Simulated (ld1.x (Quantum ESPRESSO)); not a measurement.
**LDA (PZ) TM dataset for plutonium (Pu), scalar-relativistic all-electron reference.**

Input for ld1.x (Quantum ESPRESSO) 7.5:

```
&input
   title='Pu', zed=94., rel=1, dft='PZ', iswitch=3,
   config='[Rn] 5f6 6d0 7s2 7p0',
   nld=4, rlderiv=4.55, eminld=-6.0, emaxld=5.0, deld=0.02
 /
 &inputp
   pseudotype=2, tm=.true., lloc=-2, rcloc=1.85,
   nlcc=.true., new_core_ps=.true., rcore=1.45,
   file_pseudopw='Pu.UPF', file_wfcaegen='ae.wfc', file_wfcncgen='nc.wfc', file_beta='beta', file_chi='chi'
 /
4
6S  1  0   2.00   0.00  1.95  1.95  0.0
6P  2  1   6.00   0.00  2.00  2.00  0.0
6D  3  2   0.00   0.00  4.20  4.20  0.0
5F  4  3   6.00   0.00  1.75  1.75  0.0
 &test
   configts(1)='5f6 6s2 6p6 6d0 7s2 7p0'
 /
```

Command:

```bash
ld1.x < Pu.in > Pu.out
```

Resulting log (shortened: banner, matrices, multipoles, cross overlaps and the repeated all-electron block are left out):

```
Program LD1 v.7.5
     --------------------------- All-electron run ----------------------------

     Pu
     scalar relativistic calculation

     atomic number is 94.00
     dft =PZ   lsd =0 sic =0 latt =0  beta=0.20 tr2=1.0E-14
     Exchange-correlation= PZ
                           (   1   1   0   0   0   0   0)
     mesh =1293 r(mesh) = 100.15362 a.u. xmin = -7.00 dx = 0.01250
     1 Ry =  13.60569312 eV, c = 137.03599908

     n l     nl                  e(Ry)          e(Ha)          e(eV)
     1 0     1S 1( 2.00)     -8990.3651     -4495.1826   -122320.1489
     2 0     2S 1( 2.00)     -1694.8503      -847.4251    -23059.6128
     2 1     2P 1( 6.00)     -1396.4744      -698.2372    -19000.0019
     3 0     3S 1( 2.00)      -430.7724      -215.3862     -5860.9567
     3 1     3P 1( 6.00)      -348.4529      -174.2264     -4740.9432
     4 0     4S 1( 2.00)      -110.9966       -55.4983     -1510.1850
     4 1     4P 1( 6.00)       -84.1463       -42.0732     -1144.8692
     3 2     3D 1(10.00)      -279.6276      -139.8138     -3804.5277
     5 0     5S 1( 2.00)       -24.8072       -12.4036      -337.5192
     5 1     5P 1( 6.00)       -16.3889        -8.1944      -222.9818
     4 2     4D 1(10.00)       -58.0364       -29.0182      -789.6258
     6 0     6S 1( 2.00)        -3.6199        -1.8100       -49.2515
     5 2     5D 1(10.00)        -7.7915        -3.8957      -106.0082
     4 3     4F 1(14.00)       -30.6369       -15.3184      -416.8360
     6 1     6P 1( 6.00)        -1.6564        -0.8282       -22.5365
     5 3     5F 1( 6.00)        -0.1562        -0.0781        -2.1246
     6 2     6D 1( 0.00)        -0.1095        -0.0547        -1.4895
     7 0     7S 1( 2.00)        -0.2971        -0.1486        -4.0427
     7 1     7P 1( 0.00)        -0.0755        -0.0378        -1.0275

     final scf error:  1.3E-15 reached in  39 iterations

     Etot =  -59112.913986 Ry,  -29556.456993 Ha, -804272.167294 eV

     Ekin =   70269.775902 Ry,   35134.887951 Ha,  956069.006748 eV
     Encl = -150376.887455 Ry,  -75188.443727 Ha,-2045981.783503 eV
     Eh   =   21947.045139 Ry,   10973.522569 Ha,  298604.761113 eV
     Exc  =    -952.847572 Ry,    -476.423786 Ha,  -12964.151652 eV

     normalization and overlap integrals

     s(1S/1S) =  1.000000  <r> =   0.0132  <r2> =    0.0002  r(max) =   0.0078
     s(2S/2S) =  1.000000  <r> =   0.0554  <r2> =    0.0037  r(max) =   0.0465
     s(2P/2P) =  1.000000  <r> =   0.0520  <r2> =    0.0033  r(max) =   0.0400
     s(3S/3S) =  1.000000  <r> =   0.1431  <r2> =    0.0235  r(max) =   0.1329
     s(3P/3P) =  1.000000  <r> =   0.1480  <r2> =    0.0254  r(max) =   0.1362
     s(4S/4S) =  1.000000  <r> =   0.3093  <r2> =    0.1079  r(max) =   0.2957
     s(4P/4P) =  1.000000  <r> =   0.3343  <r2> =    0.1268  r(max) =   0.3148
     s(3D/3D) =  1.000000  <r> =   0.1347  <r2> =    0.0212  r(max) =   0.1115
     s(5S/5S) =  1.000000  <r> =   0.6385  <r2> =    0.4557  r(max) =   0.6106
     s(5P/5P) =  1.000000  <r> =   0.7207  <r2> =    0.5830  r(max) =   0.6748
     s(4D/4D) =  1.000000  <r> =   0.3464  <r2> =    0.1380  r(max) =   0.3188
     s(6S/6S) =  1.000000  <r> =   1.4145  <r2> =    2.2376  r(max) =   1.2927
     s(5D/5D) =  1.000000  <r> =   0.8434  <r2> =    0.8081  r(max) =   0.7647
     s(4F/4F) =  1.000000  <r> =   0.3405  <r2> =    0.1354  r(max) =   0.2744
     s(6P/6P) =  1.000000  <r> =   1.7790  <r2> =    3.5760  r(max) =   1.5593
     s(5F/5F) =  1.000000  <r> =   1.4429  <r2> =    2.7307  r(max) =   0.9942
     s(6D/6D) =  1.000000  <r> =   3.6167  <r2> =   16.1499  r(max) =   2.4762
     s(7S/7S) =  1.000000  <r> =   4.0758  <r2> =   18.8444  r(max) =   3.4271
     s(7P/7P) =  1.000000  <r> =   6.2244  <r2> =   44.5679  r(max) =   5.1126

     ------------------------ End of All-electron run ------------------------

     --------------------- Generating NC pseudopotential ---------------------

      Generating local potential from pseudized AE potential:
      Matching radius rcloc =   1.8500
      Enforcing V''(0)=0 (lloc=-2)

      Local pseudo, rcloc= 1.834 Estimated cut-off energy=     9.58 Ry

      Computing core charge for nlcc:

       r > 1.46 : true rho core
      Core charge pseudized with two Bessel functions
      Integrated core pseudo-charge :  14.52

      Wfc   6S  rcut= 1.928  Using Troullier-Martins method

      Wfc   6P  rcut= 1.977  Using Troullier-Martins method

      Wfc   6D  rcut= 4.186  Using Troullier-Martins method

      Wfc   5F  rcut= 1.745  Using Troullier-Martins method

     ------------------- End of pseudopotential generation -------------------

     Computing logarithmic derivative in   4.54022
     Computing logarithmic derivative in   4.54022
     Computing the partial wave expansion
     R is outside the sphere for l=    0 j= 0.00
     R is outside the sphere for l=    1 j= 0.00
     R is outside the sphere for l=    2 j= 0.00
     R is outside the sphere for l=    3 j= 0.00

     ---------------------- Testing the pseudopotential ----------------------

     Pu
     scalar relativistic calculation

     atomic number is 94.00   valence charge is 16.00
     dft =PZ   lsd =0 sic =0 latt =0  beta=0.20 tr2=1.0E-14
     mesh =1293 r(mesh) = 100.15362 xmin = -7.00 dx = 0.01250

     n l     nl             e AE (Ry)        e PS (Ry)    De AE-PS (Ry)
     4 3     5F   1( 6.00)       -0.15615       -0.15615       -0.00000
     1 0     6S   1( 2.00)       -3.61991       -3.61992        0.00000
     2 1     6P   1( 6.00)       -1.65640       -1.65641        0.00001
     3 2     6D   1( 0.00)       -0.10948       -0.10948       -0.00000
     2 0     7S   1( 2.00)       -0.29713       -0.29505       -0.00208
     3 1     7P   1( 0.00)       -0.07552       -0.07625        0.00073

     eps = 2.4E-15  iter = 11

     Etot =  -59112.913986 Ry,  -29556.456993 Ha, -804272.167294 eV
     Etotps =  -168.412639 Ry,     -84.206320 Ha,   -2291.370688 eV

     Ekin =      84.103784 Ry,      42.051892 Ha,    1144.290280 eV
     Encl =    -303.548029 Ry,    -151.774015 Ha,   -4129.981334 eV
     Ehrt =     127.846968 Ry,      63.923484 Ha,    1739.446614 eV
     Ecxc =     -46.524220 Ry,     -23.262110 Ha,    -632.994255 eV
     (Ecc =     -24.934639 Ry,     -12.467320 Ha,    -339.253050 eV)
     Epseu=     -30.291143 Ry,     -15.145571 Ha,    -412.131992 eV

     ---------------------- End of pseudopotential test ----------------------
```

ld1.x takes every shell without a wave as core, so the model core holds the 7s electrons as well and exchange and correlation see them twice. This cancels in the reference configuration, but the file is broken for other ones, and its errors say nothing about a proper core correction.

Generation and configuration tests took about 2.9 s on one core of a shared server CPU.
